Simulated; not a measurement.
Species: the lutetium ion Lu2+. Configuration: [Xe] 4f14 6s0.75 7s0.25 (fractional occupations, a model configuration). Calculated with a radial shooting solver on a logarithmic mesh with Libxc functionals: Dirac Kohn-Sham, PBEsol, spin-unpolarised, spherical densities, finite nucleus; Fermi nuclear charge, rms radius 5.37 fm.

Normalised radial functions P(r) = r R(r) (large component), r in bohr:

| r | 5p1/2 | 6s1/2 |
|---|---|---|
| 0.002203 | 0.0118 | 0.0366 |
| 0.003059 | 0.0176 | 0.0451 |
| 0.004212 | 0.0265 | 0.0536 |
| 0.005847 | 0.0405 | 0.0611 |
| 0.008052 | 0.0613 | 0.0647 |
| 0.01118 | 0.0923 | 0.0605 |
| 0.01539 | 0.1336 | 0.0441 |
| 0.02137 | 0.1840 | 0.0107 |
| 0.02967 | 0.2293 | -0.0374 |
| 0.04085 | 0.2395 | -0.0842 |
| 0.05671 | 0.1711 | -0.1004 |
| 0.0781 | -0.0007 | -0.0517 |
| 0.1084 | -0.2338 | 0.0596 |
| 0.1493 | -0.3453 | 0.1437 |
| 0.2073 | -0.1419 | 0.0801 |
| 0.2877 | 0.3041 | -0.1193 |
| 0.3962 | 0.5120 | -0.2080 |
| 0.55 | 0.1189 | -0.0048 |
| 0.7575 | -0.5797 | 0.2856 |
| 1.052 | -0.9977 | 0.3002 |
| 1.448 | -0.8736 | -0.0551 |
| 2.01 | -0.4669 | -0.5065 |
| 2.791 | -0.1484 | -0.6733 |
| 3.843 | -0.0262 | -0.4854 |
| 5.335 | -0.0019 | -0.1917 |
| 7.346 | 0.0000 | -0.0395 |
| 10.2 | 0.0000 | -0.0029 |
| 14.04 | 0.0000 | -0.0001 |
| 19.5 | 0.0000 | 0.0000 |

5p1/2: eigenvalue -54.866 eV, 3 radial nodes at r = 0.0780, 0.232, 0.582 bohr, <r> = 1.30 bohr, 90 % of the charge inside 1.91 bohr. 6s1/2: eigenvalue -18.111 eV, 5 radial nodes at r = 0.0232, 0.0921, 0.239, 0.553, 1.39 bohr, <r> = 3.03 bohr, 90 % of the charge inside 4.35 bohr.

Time and hardware: the run behind this took 0.24 s of wall time on one thread (processor not recorded).
